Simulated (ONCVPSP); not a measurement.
# LDA (Perdew-Zunger) ONCV dataset for U (Z = 92), scalar-relativistic all-electron reference.

U, optimised norm-conserving Vanderbilt (ONCV), made with ONCVPSP 4.0.1 (LDA (Perdew-Zunger), scalar-relativistic). Core [Xe] 4f14 5d10 6s2, reference 5f3 6p6 (charge +3). Waves: s scattering state at 0.08 Ha: rc 1.95 bohr, ncon 4, nbas 8, qcut 3.2 1/bohr, 2 projectors, debl 2.8 Ha; 6p: rc 2.55 bohr, ncon 4, nbas 7, qcut 5.1 1/bohr, 2 projectors, debl 3.7 Ha; d scattering state at 0.33 Ha: rc 2.35 bohr, ncon 5, nbas 8, qcut 4.7 1/bohr, 2 projectors, debl 1.7 Ha; 5f: rc 1.10 bohr, ncon 4, nbas 7, qcut 11.5 1/bohr, local. Local part: the f channel. Core correction: none.

All-electron outer shells of the reference configuration (LDA (Perdew-Zunger), scalar-relativistic, ld1.x):

```csv
shell,level (eV),outermost node (bohr),outermost maximum (bohr)
5f,-25.96,0.44,1.05
```

(1) Is a potential produced?

## Answers

(1) No. ONCVPSP 4.0.1 stopped with "optimize: ERROR ps0norm > uunorm, code will stop": the continuity conditions at rc already need more norm inside rc than the all-electron wave has, so norm conservation cannot be met. It happened in the s channel.

Run time: the ONCVPSP run behind this lasted 0.47 s of wall time on one thread (processor not recorded).
